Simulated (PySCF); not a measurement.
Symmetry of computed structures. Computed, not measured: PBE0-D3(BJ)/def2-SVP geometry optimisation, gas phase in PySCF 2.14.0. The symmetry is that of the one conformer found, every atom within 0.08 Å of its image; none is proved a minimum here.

`[H]/[N:4]=[C:3](/[O:2][CH3:1])[C:5]#[N:6]` with C1–O2–C3–N4 0°, H–C1–O2–C3 -59° (nearest H): symmetry, top, dipole?

Cs; asymmetric top; symmetry number 1; 2 operations, which sort the 10 atoms into 9 sets; dipole 2.84 D, in the ab plane, which is the mirror; heavy atoms equivalent by symmetry: none.

`[S:1]=[C:2]1[S:3][CH2:4][CH2:5][S:6]1` with S1–C2–S3–C4 169°, C2–S3–C4–C5 35°, S3–C4–C5–S6 -46°, C4–C5–S6–C2 35°: symmetry, top, dipole?

C2; asymmetric top; symmetry number 2; 2 operations, which sort the 10 atoms into 6 sets; this conformer is chiral (no improper operation); dipole 4.86 D, along a, the twofold axis; heavy atoms equivalent by symmetry: S3/S6, C4/C5.

What symmetry has `[CH2:1]1[CH2:2][SiH2:3][SiH2:4][CH2:5]1` with C5–C1–C2–Si3 52°, C1–C2–Si3–Si4 -26°, C2–Si3–Si4–C5 -1°, Si3–Si4–C5–C1 27°?

Cs; asymmetric top; symmetry number 1; 2 operations, which sort the 15 atoms into 9 sets; dipole 1.11 D, in the bc plane, which is the mirror.

Point group, rotor type and polarity of `C#[C][Be][CH3]` (BeMe(CCH))?

C3v; prolate symmetric top; symmetry number 3; 6 operations, which sort the 8 atoms into 6 sets; dipole 0.35 D, along the axis; A, B, C = 159965, 2899, 2899 MHz.

Point group, rotor type and polarity of `Cl[C@H]1CC12CCC2`?

C1; asymmetric top; symmetry number 1; this conformer is chiral (no improper operation); dipole 1.81 D; A, B, C = 4354, 1446, 1274 MHz.

Point group, rotor type and polarity of potassium bromide, `[K][Br]`?

C∞v; linear; symmetry number 1; dipole 10.33 D, along the axis.

Run times: 6 timed runs behind this (PBE0-D3(BJ)/def2-SVP geometry optimisation; inputs of 2 to 16 atoms) needed 5.3 to 59 s of wall time each (median 29 s), on one thread of Arm Neoverse V1 or Intel Xeon Platinum 8375C (where recorded). Some hosts were shared with other jobs.
